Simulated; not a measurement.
Coupled-cluster run, C2H10BGeN (`B[N]([GeH3])CC`).

```yaml
crystal:
  periodic: [false, false, false]
  atoms:
    - {symbol: B, position_ang: [-0.235187, 1.617467, 1.121190]}
    - {symbol: N, position_ang: [0.040808, 0.371412, 0.571000]}
    - {symbol: Ge, position_ang: [1.794375, -0.251782, 0.460969]}
    - {symbol: C, position_ang: [-1.005165, -0.496319, 0.042006]}
    - {symbol: C, position_ang: [-0.944371, -0.654001, -1.465936]}
    - {symbol: H, position_ang: [-1.373512, 1.996500, 1.175348]}
    - {symbol: H, position_ang: [0.664551, 2.294185, 1.534720]}
    - {symbol: H, position_ang: [2.362631, -0.025858, -0.950793]}
    - {symbol: H, position_ang: [1.749135, -1.763278, 0.751223]}
    - {symbol: H, position_ang: [2.623708, 0.500881, 1.502909]}
    - {symbol: H, position_ang: [-0.936106, -1.482971, 0.516364]}
    - {symbol: H, position_ang: [-1.968280, -0.069026, 0.332242]}
    - {symbol: H, position_ang: [-1.758550, -1.292894, -1.815706]}
    - {symbol: H, position_ang: [-0.005013, -1.112116, -1.788092]}
    - {symbol: H, position_ang: [-1.030825, 0.317198, -1.958144]}
basis:
  gaussian: {orbitals: def2-TZVPP}
correlation: {method: ccsd_t}
output: {orbitals: {seedname: orbitals}}
```

```sh
$ dft run in.yaml --threads 2 --pin off --events-out ev --progress --plain --max-ram 32768MiB --backend cuda --devices 0, --max-vram 18GiB
```

Log, shortened:

```
Functional definition: HF
1840 factors; integrals over basis functions are off by at most 1.2e-3 eV
mean field evaluation 1: about -60844.2013 eV, gradient 3.9e1 eV
mean field evaluation 2: about -60844.4192 eV, gradient 3.9e1 eV
mean field evaluation 4: about -60848.5481 eV, gradient 5.8e0 eV
mean field evaluation 8: about -60848.6384 eV, gradient 2.2e-1 eV
mean field -60848.63856149 eV, -2236.1462224463 hartree, gradient 3.7e-6 eV, S^2 0.000000; 0 other end points of the search recorded, 0 dependent functions left out
13 core orbitals not correlated: weight in the atoms' cores, before any rotation towards them, 1.000 or more for the frozen orbitals, at most 0.000 for the correlated occupied ones
reference -60848.63856149 eV, -2236.1462224463 hartree; 20, 20 occupied and 279, 279 virtual orbitals, 1840 factors
second order -25.44314100 eV of doubles, -0.00000000 eV of singles
cycle   1  -25.94793414 eV  change   -5.0e-1 eV  update   1.2e-1
cycle   2  -26.71672057 eV  change   -7.7e-1 eV  update   3.4e-2
cycle   3  -26.84071233 eV  change   -1.2e-1 eV  update   1.7e-2
cycle   4  -26.82621952 eV  change    1.4e-2 eV  update   4.8e-3
cycle   5  -26.82693560 eV  change   -7.2e-4 eV  update   2.5e-3
cycle   6  -26.82682504 eV  change    1.1e-4 eV  update   7.5e-4
cycle   7  -26.82668072 eV  change    1.4e-4 eV  update   2.6e-4
cycle   8  -26.82673190 eV  change   -5.1e-5 eV  update   7.4e-5
cycle   9  -26.82674134 eV  change   -9.4e-6 eV  update   2.2e-5
perturbative correction -1.03414951 eV, -0.0380042934 hartree
Total energy: -60876.49945234 eV, -2237.1700913002 hartree
```

Hardware: 2 threads of an AMD EPYC 7R13 on a shared host and a share of an NVIDIA H100 80 GB. Wall time 12 s, peak host memory 0.86 GiB.

The correlation energy is -27.861 eV, 3.7 % of it from (T); the T1 diagnostic reads 0.0122.
